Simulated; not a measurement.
At21+, 64 electrons, occupied as [Kr] 4d10 4f14 5s2 5p2 (the NIST ground configuration).

Calculated with a radial shooting solver on a logarithmic mesh with Libxc functionals: scalar-relativistic Kohn-Sham, PBE, spin-polarised, spherical densities, finite nucleus; open shells are filled with parallel spins first (spin-orbit coupling, left out, can overturn this in heavy ions); Fermi nuclear charge, rms radius 5.5391 fm.

Energy parts (eV):
total: -617486.58
kinetic: 705530.89
electron-nucleus: -1514630.91
Hartree: 202288.39
exchange-correlation: -10674.94

Orbitals (lengths in bohr, moments of r in powers of bohr; r(max) is where P^2 peaks):
orbital,occ.,eigenvalue (eV),<r^2>,<r>,r(max)
1s up,1,-96370.30,0.0003253,0.01529,0.009303
1s down,1,-96369.79,0.0003253,0.01529,0.009303
2s up,1,-17886.84,0.004909,0.06430,0.05433
2s down,1,-17886.58,0.004909,0.06430,0.05433
2p up,3,-15295.88,0.004234,0.05881,0.04555
2p down,3,-15295.47,0.004234,0.05881,0.04555
3s up,1,-4736.025,0.03146,0.1658,0.1532
3s down,1,-4735.716,0.03146,0.1658,0.1532
3p up,3,-4000.198,0.03287,0.1683,0.1540
3p down,3,-3999.847,0.03287,0.1683,0.1541
3d up,5,-3283.736,0.02723,0.1526,0.1255
3d down,5,-3283.391,0.02723,0.1526,0.1255
4s up,1,-1482.737,0.1475,0.3617,0.3427
4s down,1,-1482.127,0.1475,0.3617,0.3427
4p up,3,-1240.266,0.1689,0.3858,0.3624
4p down,3,-1239.590,0.1687,0.3856,0.3624
4d up,5,-970.1546,0.1852,0.4014,0.3664
4d down,5,-969.3455,0.1847,0.4009,0.3664
4f up,7,-674.4563,0.1911,0.4039,0.3236
4f down,7,-673.4936,0.1900,0.4028,0.3235
5s up,1,-631.7680,0.5921,0.7297,0.7080
5s down,1,-627.4699,0.5910,0.7288,0.7062
5p up,2,-549.8891,0.6991,0.7919,0.7689
5p down,0,-545.4016,0.6996,0.7920,0.7677
5d up,0,-452.5134,0.8500,0.8706,0.8424
5d down,0,-448.1756,0.8533,0.8723,0.8426
6s up,0,-354.4746,1.734,1.250,1.278
6s down,0,-351.8379,1.737,1.251,1.277

The highest occupied level is 5p up at -549.89 eV. Summed over all electrons, <r^2> = 8.975 bohr^2, which gives a Langevin (diamagnetic) susceptibility term of -7.11 x 10^-6 cm^3/mol. The spin density at the nucleus is -30.52 e/bohr^3 (1s -11.78, 2s 3.45, 3s 4.61, 4s 0.46, 5s -27.27). For comparison, the ionisation energy in NIST's Atomic Spectra Database is 600 eV (theoretical). In exact Kohn-Sham theory the highest level is minus the ionisation energy, but local and semilocal functionals leave it too shallow, through self-interaction and a potential that decays too fast; potentials with the right tail come closer.

Run time: the calculation behind this took 0.34 s of wall time on one thread (processor not recorded).
